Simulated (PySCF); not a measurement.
Compound: C8H11P.
SMILES with atom numbers: `[CH:1]#[C:2][CH2:3][P@@:4]1(=[CH2:5])[CH:6]=[C:7]1[CH2:8][CH3:9]` (hydrogens: H10 on C1; H11, H12 on C3; H13, H14 on C5; H15 on C6; H16, H17 on C8; H18, H19, H20 on C9)

Method used: PySCF 2.14.0, PBE0-D3(BJ)/def2-SVP geometry optimisation, gas phase.

Q: Give the optimised bond lengths and angles.

A: 
```json
{"bond": "C1≡C2", "length (bohr)": "2.289"}
{"bond": "C2–C3", "length (bohr)": "2.736"}
{"bond": "C3–P4", "length (bohr)": "3.484"}
{"bond": "P4=C5", "length (bohr)": "3.136"}
{"bond": "P4–C6", "length (bohr)": "3.300"}
{"bond": "C6=C7", "length (bohr)": "2.545"}
{"bond": "C7–C8", "length (bohr)": "2.797"}
{"bond": "C8–C9", "length (bohr)": "2.874"}
{"bond": "P4–C7", "length (bohr)": "3.390"}
{"bond": "C1–H10", "length (bohr)": "2.030"}
{"bond": "C3–H11", "length (bohr)": "2.083"}
{"bond": "C3–H12", "length (bohr)": "2.084"}
{"bond": "C5–H13, C5–H14", "length (bohr)": "2.061"}
{"bond": "C6–H15", "length (bohr)": "2.069"}
{"bond": "C8–H16", "length (bohr)": "2.086"}
{"bond": "C8–H17", "length (bohr)": "2.087"}
{"bond": "C9–H18, C9–H19, C9–H20", "length (bohr)": "2.080"}
```

Bonds in one row agree within 0.02 bohr and their mean is given. A selection of angles:
```json
{"angle": "C2–C1–H10", "degrees": "179.1"}
{"angle": "C1–C2–C3", "degrees": "178.4"}
{"angle": "C2–C3–P4", "degrees": "113.5"}
{"angle": "C2–C3–H11", "degrees": "111.6"}
{"angle": "C2–C3–H12", "degrees": "111.3"}
{"angle": "P4–C3–H11", "degrees": "107.0"}
{"angle": "P4–C3–H12", "degrees": "106.2"}
{"angle": "H11–C3–H12", "degrees": "106.9"}
{"angle": "C3–P4–C5", "degrees": "109.3"}
{"angle": "C3–P4–C6", "degrees": "115.0"}
{"angle": "C3–P4–C7", "degrees": "111.2"}
{"angle": "C5–P4–C6", "degrees": "127.8"}
{"angle": "C5–P4–C7", "degrees": "134.9"}
{"angle": "C6–P4–C7", "degrees": "44.7"}
{"angle": "P4–C5–H13", "degrees": "120.3"}
{"angle": "P4–C5–H14", "degrees": "117.7"}
{"angle": "H13–C5–H14", "degrees": "119.2"}
{"angle": "P4–C6–C7", "degrees": "69.5"}
{"angle": "P4–C6–H15", "degrees": "151.2"}
{"angle": "C7–C6–H15", "degrees": "139.0"}
{"angle": "C6–C7–C8", "degrees": "139.1"}
{"angle": "P4–C7–C6", "degrees": "65.8"}
{"angle": "P4–C7–C8", "degrees": "154.6"}
{"angle": "C7–C8–C9", "degrees": "114.0"}
{"angle": "C7–C8–H16", "degrees": "107.5"}
{"angle": "C7–C8–H17", "degrees": "107.6"}
{"angle": "C9–C8–H16", "degrees": "111.2"}
{"angle": "C9–C8–H17", "degrees": "111.1"}
{"angle": "H16–C8–H17", "degrees": "104.9"}
{"angle": "C8–C9–H18", "degrees": "111.1"}
{"angle": "H18–C9–H19", "degrees": "107.9"}
```

Torsions: C2–C3–P4–C5 164° (antiperiplanar); C3–P4–C6–C7 95° (anticlinal); P4–C6–C7–C8 174° (antiperiplanar); C6–C7–C8–C9 3° (synperiplanar); C3–P4–C7–C6 -105° (anticlinal).

The 3-membered ring P4–C6–C7 has internal angles of 44.7° to 69.5°. The C–P distances run from 1.660 Å (P4=C5, drawn double) to 1.844 Å (C3–P4, drawn single), a spread of 0.184 Å. P4 (phosphorus bonded to 4 C) has angles from 44.7° to 134.9°. The C–C distances run from 1.211 Å (C1≡C2, drawn triple) to 1.521 Å (C8–C9, drawn single), a spread of 0.310 Å.

Point group: C1 (no symmetry element, even within 0.4 Å). PBE0-D3(BJ)/def2-SVP frequencies: not computed here. The numbers are those of one conformer.

Timing: the PBE0-D3(BJ)/def2-SVP geometry optimisation behind this (20 atoms in its input) needed 8.4 min (wall time) on one thread of Arm Neoverse V2, with a peak memory of 0.9 GiB. The host was shared with other jobs.
